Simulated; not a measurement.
Rg21+, configuration [Hg] 5f(5/2: 6, 7/2: 4) (not the ground configuration).

All-electron calculation, Dirac Kohn-Sham, relativistic LDA (MacDonald-Vosko exchange, VWN5 correlation), spin-unpolarised, spherical densities, finite nucleus; Fermi nuclear charge, rms radius 6.05 fm (estimated from 0.836 A^(1/3) + 0.57 fm). Program: a radial shooting solver on a logarithmic mesh with Libxc functionals.

Energy parts (eV):
part                       energy
total                 -1248336.57
kinetic                1752991.33
electron-nucleus      -3391780.68
Hartree                 404144.86
exchange-correlation    -13692.09

Orbitals (lengths in bohr, moments of r in powers of bohr; <r^-3> diverges for s and p1/2; r(max) is where P^2 peaks):
| orbital | occ. | eigenvalue (eV) | <r^-3> | r(max) | <r^2> |
|---|---|---|---|---|---|
| 1s1/2 | 2 | -185500.9 | - | 0.005459 | 0.0001474 |
| 2s1/2 | 2 | -37903.20 | - | 0.03549 | 0.002095 |
| 2p1/2 | 2 | -36932.58 | - | 0.02333 | 0.001356 |
| 2p3/2 | 4 | -26837.59 | 70630 | 0.03509 | 0.002501 |
| 3s1/2 | 2 | -10476.43 | - | 0.1019 | 0.01380 |
| 3p1/2 | 2 | -10003.26 | - | 0.09276 | 0.01205 |
| 3p3/2 | 4 | -7563.302 | 19130 | 0.1156 | 0.01800 |
| 3d3/2 | 4 | -6823.672 | 3476 | 0.08730 | 0.01316 |
| 3d5/2 | 6 | -6397.894 | 2338 | 0.09292 | 0.01467 |
| 4s1/2 | 2 | -3301.969 | - | 0.2255 | 0.06196 |
| 4p1/2 | 2 | -3070.798 | - | 0.2196 | 0.06009 |
| 4p3/2 | 4 | -2375.785 | 5600 | 0.2614 | 0.08405 |
| 4d3/2 | 4 | -2015.846 | 995.5 | 0.2471 | 0.07968 |
| 4d5/2 | 6 | -1901.321 | 645.4 | 0.2579 | 0.08650 |
| 4f5/2 | 6 | -1426.402 | 176.0 | 0.2106 | 0.07399 |
| 4f7/2 | 8 | -1392.583 | 159.7 | 0.2151 | 0.07698 |
| 5s1/2 | 2 | -1177.683 | - | 0.4480 | 0.2368 |
| 5p1/2 | 2 | -1074.061 | - | 0.4518 | 0.2450 |
| 5p3/2 | 4 | -870.2864 | 1651 | 0.5288 | 0.3347 |
| 5d3/2 | 4 | -717.3915 | 270.1 | 0.5445 | 0.3696 |
| 5d5/2 | 6 | -686.9154 | 173.0 | 0.5656 | 0.3982 |
| 5f5/2 | 6 | -501.8159 | 38.49 | 0.5972 | 0.4847 |
| 5f7/2 | 4 | -494.5770 | 34.75 | 0.6075 | 0.5004 |
| 6s1/2 | 2 | -533.8851 | - | 0.8510 | 0.8264 |

The highest occupied level is 5f7/2 at -494.58 eV. The density falls to 0.001 e/bohr^3 at r = 1.78 bohr.

Time and hardware: the run behind this needed 0.16 s on one thread (processor not recorded).
